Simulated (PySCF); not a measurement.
Compound: C5H12F2NO (charge +1).
Structure used (PBE0-D3(BJ)/def2-SVP), in Å, numbered top down from 1:
```xyz
21
C5H12F2NO angstrom
C     -2.6248   -0.6169    0.3604
N     -1.2124   -0.6733   -0.1096
C     -1.1091   -0.0734   -1.4717
C     -0.7430   -2.0904   -0.1506
C     -0.3707    0.0998    0.8773
O      0.9546    0.0343    0.4978
C      1.6065    1.2378    0.3208
F      1.0418    1.9129   -0.6930
F      1.4799    1.9871    1.4135
H     -2.9616    0.4273    0.3705
H     -2.6895   -1.0424    1.3697
H     -3.2500   -1.2002   -0.3260
H     -1.4430    0.9702   -1.4326
H     -1.7455   -0.6496   -2.1536
H     -0.0659   -0.1140   -1.8006
H     -1.3428   -2.6384   -0.8868
H     -0.8680   -2.5383    0.8431
H      0.3149   -2.1009   -0.4349
H     -0.7597    1.1281    0.9095
H     -0.5140   -0.3856    1.8541
H      2.6611    1.0194    0.1038
```

Level: PBE0/pcSseg-1 in PySCF, non-relativistic, on one gas-phase PBE0-D3(BJ)/def2-SVP geometry that isn't relaxed in the solvent. The solvent is an IEF-PCM continuum (Bondi radii, 1.10 Å for H, scaled by 1.2). Specific hydrogen bonds and non-electrostatic terms are outside this model.

Gas phase at PBE0/pcSseg-1: HOMO -13.95 eV, LUMO -3.53 eV.

What does the continuum do to the energy and the frontier levels at PBE0/pcSseg-1 in cyclohexane and water?

```json
{"solvent": "cyclohexane", "ε": "2.017", "E(solvent) − E(gas) (kJ/mol)": "-119.75", "polarisation term (kJ/mol)": "-120.43", "distortion of the solute (kJ/mol)": "0.68", "HOMO (eV)": "-11.85", "LUMO (eV)": "-1.23"}
{"solvent": "water", "ε": "78.36", "E(solvent) − E(gas) (kJ/mol)": "-239.98", "polarisation term (kJ/mol)": "-244.06", "distortion of the solute (kJ/mol)": "4.08", "HOMO (eV)": "-9.84", "LUMO (eV)": "1.07"}
```

The first energy column is the sum of the next two and covers electrostatics alone. From cyclohexane to water the lowering changes by a factor 2.00, Born's factor 1 − 1/ε by 1.96 and ε itself by 38.9.

Which radius a makes Born's formula ΔE = −(q²/2a)(1 − 1/ε) give the value in water?

a = q²(1 − 1/ε)/(2|ΔE|) = 2.86 Å, with q = +1 e and |ΔE| = 0.0914 Eh; the farthest nucleus lies 3.55 Å from the centroid of the nuclei. The formula assumes a point charge at the centre of a sphere.

Which Hirshfeld charges (PBE0/pcSseg-1) respond most in cyclohexane (means over atoms taken as equivalent)?

```json
{"atoms": "F8/F9", "environment": "fluorine of a CF2 group", "gas (e)": "-0.072", "solvent (e)": "-0.078", "change": "-0.006"}
{"atoms": "N2", "environment": "ammonium nitrogen", "gas (e)": "+0.101", "solvent (e)": "+0.103", "change": "+0.002"}
{"atoms": "H19/H20", "environment": "methylene hydrogen", "gas (e)": "+0.071", "solvent (e)": "+0.074", "change": "+0.003"}
{"atoms": "O6", "environment": "ether oxygen", "gas (e)": "-0.111", "solvent (e)": "-0.112", "change": "-0.001"}
{"atoms": "C5", "environment": "sp3 carbon bound to oxygen", "gas (e)": "+0.077", "solvent (e)": "+0.078", "change": "+0.001"}
{"atoms": "H21", "environment": "methine hydrogen", "gas (e)": "+0.088", "solvent (e)": "+0.088", "change": "0.000"}
{"atoms": "C7", "environment": "CHF2 carbon", "gas (e)": "+0.231", "solvent (e)": "+0.230", "change": "-0.001"}
{"atoms": "C1/C3/C4", "environment": "N-methyl carbon", "gas (e)": "-0.029", "solvent (e)": "-0.028", "change": "+0.001"}
```

Which Mayer bond orders change most in cyclohexane?

```json
{"bond": "O6–C7", "length (Å)": "1.380", "gas": "0.983", "solvent": "0.994", "change": "+0.011"}
{"bond": "C7–F9", "length (Å)": "1.331", "gas": "1.012", "solvent": "1.002", "change": "-0.010"}
{"bond": "C5–O6", "length (Å)": "1.380", "gas": "0.935", "solvent": "0.926", "change": "-0.009"}
{"bond": "N2–C5", "length (Å)": "1.510", "gas": "0.822", "solvent": "0.826", "change": "+0.004"}
{"bond": "C7–F8", "length (Å)": "1.343", "gas": "0.968", "solvent": "0.965", "change": "-0.003"}
{"bond": "N2–C3", "length (Å)": "1.492", "gas": "0.852", "solvent": "0.854", "change": "+0.002"}
{"bond": "N2–C4", "length (Å)": "1.493", "gas": "0.857", "solvent": "0.858", "change": "+0.001"}
{"bond": "C4–H17", "length (Å)": "1.097", "gas": "0.947", "solvent": "0.946", "change": "-0.001"}
```

How do the nuclear quadrupole coupling constants eQVzz/h respond in cyclohexane?

```json
{"nucleus": "17O at O6", "Q (barn)": "-0.0256", "gas (MHz)": "-11.99", "solvent (MHz)": "-11.95", "η gas": "0.75", "η solvent": "0.75"}
```

Run times: 3 timed runs behind this (PBE0/pcSseg-1 NMR shielding; inputs of 21 atoms) needed 68 to 72 s of wall time each, on one thread (processor not recorded).
